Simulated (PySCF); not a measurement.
Trends in electronic spectra. Level of theory: TDDFT CAM-B3LYP/def2-SVPD, vertical, gas phase, core orbitals frozen in the response (PySCF). Geometries: PBE0-D3(BJ)/def2-SVP; one conformer of each isolated species. Triplets are in the Tamm–Dancoff approximation. Atoms past krypton carry core potentials; spin–orbit coupling is left out. Ions are computed without counter-ions or solvent.

Task: Rank by computed HOMO energy, lowest first.
A. `[H][Bi]([H])[Br]` (BiBrH2)
B. `C1CC[N+]2(C1)CCCC2` ([C8H16N]+)
C. `C1Cc2c1cc(cc2)C#N` (C9H7N)
D. `CCCCS[Si](C)(C)c1ccccc1` (C12H20SSi)
E. `C[S][Au]<-[C-]#[O+]` (C2H3AuOS)
F. `CB=S` (CH3BS)
G. `[H][Ge]([H])([H])[CH3]` (CH6Ge)
H. `CN1CCCCC2=CC=CC=C21` (C11H15N)

Result: B (-14.96 eV), G (-10.32 eV), F (-9.28 eV), A (-8.84 eV), C (-8.60 eV), D (-7.83 eV), E (-7.45 eV), H (-6.99 eV).

```csv
SMILES,HOMO (eV),LUMO (eV),f (S1),gap (eV),S1 (eV),S1 mainly
C1CC[N+]2(C1)CCCC2,-14.96,-2.65,0.000,12.31,9.31,H→L (76%)
[H][Ge]([H])([H])[CH3],-10.32,0.99,0.028,11.31,8.23,H→L (92%)
CB=S,-9.28,0.57,0.000,9.85,5.38,H-1/H→L/L+1 (98%)
[H][Bi]([H])[Br],-8.84,-1.28,0.019,7.57,4.24,H→L (97%)
N#Cc1ccc2c(c1)CC2,-8.60,-0.41,0.041,8.18,5.11,H→L (31%)
CCCCS[Si](C)(C)c1ccccc1,-7.83,0.46,0.002,8.30,5.35,H-2→L (51%)
C[S][Au]<-[C-]#[O+],-7.45,-1.30,0.000,6.15,3.35,H→L (97%)
CN1CCCCc2ccccc21,-6.99,0.99,0.035,7.98,4.90,H→L (78%)
```

H and L stand for HOMO and LUMO. A slash joins orbitals within 0.01 eV of each other, whose weights are summed (≥ marks a lower bound).

- `C1CC[N+]2(C1)CCCC2`: Löwdin shares by element: HOMO carbon 36% or more, hydrogen 19% or more (atoms not listed hold the other 45%); LUMO carbon 29% or more (atoms not listed hold the other 71%).
- `[H][Ge]([H])([H])[CH3]`: Löwdin shares by element: HOMO carbon 42%, germanium 29%, hydrogen 10% or more (atoms not listed hold the other 19%); LUMO germanium 53%, carbon 14%, hydrogen 13% or more (atoms not listed hold the other 20%).
- `CB=S`: Löwdin shares by element: HOMO (one of a set within 0.03 eV) sulfur 68%, boron 27%; LUMO (one of a set within 0.03 eV) boron 41%, sulfur 36%, carbon 15%, hydrogen 5% or more.
- `[H][Bi]([H])[Br]`: Löwdin shares by element: HOMO bromine 59%, bismuth 27%, hydrogen 14%; LUMO bismuth 59%, bromine 30%, hydrogen 12%.
- `N#Cc1ccc2c(c1)CC2`: Löwdin shares by element: HOMO carbon 60% or more (atoms not listed hold the other 40%); LUMO carbon 47% or more, nitrogen 11% (atoms not listed hold the other 43%).
- `CCCCS[Si](C)(C)c1ccccc1`: Löwdin shares by element: HOMO sulfur 65%, carbon 8% or more, silicon 6% (atoms not listed hold the other 20%); LUMO carbon 60% or more (atoms not listed hold the other 40%).
- `C[S][Au]<-[C-]#[O+]`: for S1 the Löwdin share of gold is 9% in HOMO and 27% in LUMO.
- `CN1CCCCc2ccccc21`: Löwdin shares by element: HOMO nitrogen 33%, carbon 31% or more (atoms not listed hold the other 37%); LUMO carbon 61% or more (atoms not listed hold the other 39%).

Timing: 8 timed runs behind this (TDDFT CAM-B3LYP/def2-SVPD; inputs of 4 to 34 atoms) needed 5.2 s to 18 min of wall time each (median 66 s), on 1 to 2 threads of AMD EPYC 7B13 or AMD EPYC 7R13 (where recorded). Some hosts were shared with other jobs.
